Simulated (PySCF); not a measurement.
Isomers of C8H10N2Si. Theory: PBE0-D3(BJ)/def2-SVP geometry optimisation, gas phase (PySCF 2.14.0). One conformer each; no zero-point energy, no entropy. No frequencies were run at this level. Point groups hold within 0.08 Å.

Question: Order them by energy at this level, lowest first, and give relative energies in kJ/mol.
A. `[CH:1]#[C:2][c:3]1[cH:4][n:5]([SiH2:6][CH:7]2[CH2:8][CH2:9]2)[cH:10][n:11]1` with C4–N5–Si6–C7 -159°, N5–Si6–C7–C8 -151°
B. `C=C(C)C#CC1=NC=CN1[SiH3]`

Answer: B (0.0), A (20.3).

As drawn, the lower has a C=C bond outside aromatic rings, which the higher lacks; the higher has a three-membered ring and an Si–C bond, which the lower lacks.

```tsv
SMILES	E (Eh)	E rel (kJ/mol)	dipole (D)	point group	A, B, C (MHz)
C=C(C)C#Cc1nccn1[SiH3]	-708.80571	0.0	3.16	near Cs	1732, 524.9, 405.8
C#Cc1cn([SiH2]C2CC2)cn1	-708.79798	20.3	4.90	C1	3744, 420.3, 385.9
```

How do the relative energies change in single points at PBE0/pcSseg-1 (no added dispersion term) on the same geometries?

```csv
SMILES,PBE0-D3(BJ)/def2-SVP (kJ/mol),PBE0/pcSseg-1 (kJ/mol),shift
C=C(C)C#Cc1nccn1[SiH3],0.0,0.0,0.0
C#Cc1cn([SiH2]C2CC2)cn1,20.3,19.4,-0.9
```

Each column counts from its own lowest isomer. The order is unchanged; the largest shift is 0.9 kJ/mol.

Wall time of the runs with 21 atoms in the input: PBE0/pcSseg-1 NMR shielding (2 runs), 49 s to 2.1 min each; PBE0-D3(BJ)/def2-SVP geometry optimisation (2 runs), 3.1 to 8 min each. They ran on one thread of Arm Neoverse N1 or Arm Neoverse V2. The times give a sense of scale, and aren't a controlled comparison. The hosts were shared with other jobs, which can slow a run.
